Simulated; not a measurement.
Results at the PBE0-D4/def2-TZVP geometry: HOMO–LUMO gap (ωB97M-V/def2-TZVPP) 8.46 eV; LUMO energy (B3LYP/def2-TZVPP) -2.26 eV; HOMO energy (PBE/def2-TZVPP) -5.49 eV.

(1) Which molecule gave them?
A. `B1N=C[Te]1`
B. `BC(C)N=C=C`
C. `C=C(C)C(C)=O`
D. `C#CC=S`

Results:

(1) A. The others give `C=C(C)C(C)=O`: 10.36, -1.76, -5.65; `C#CC=S`: 8.11, -3.24, -5.56; `BC(C)N=C=C`: 9.09, -1.83, -5.41.

B3LYP here is the variant with VWN-RPA as its local correlation; programs differ in this.

Wall times of runs on species here: PBE0-D4/def2-TZVP vibrational analysis (2 runs), 45 to 97 s each. They ran on 2 threads of Arm Neoverse V1 or Arm Neoverse V2. Shared hosts; development build.
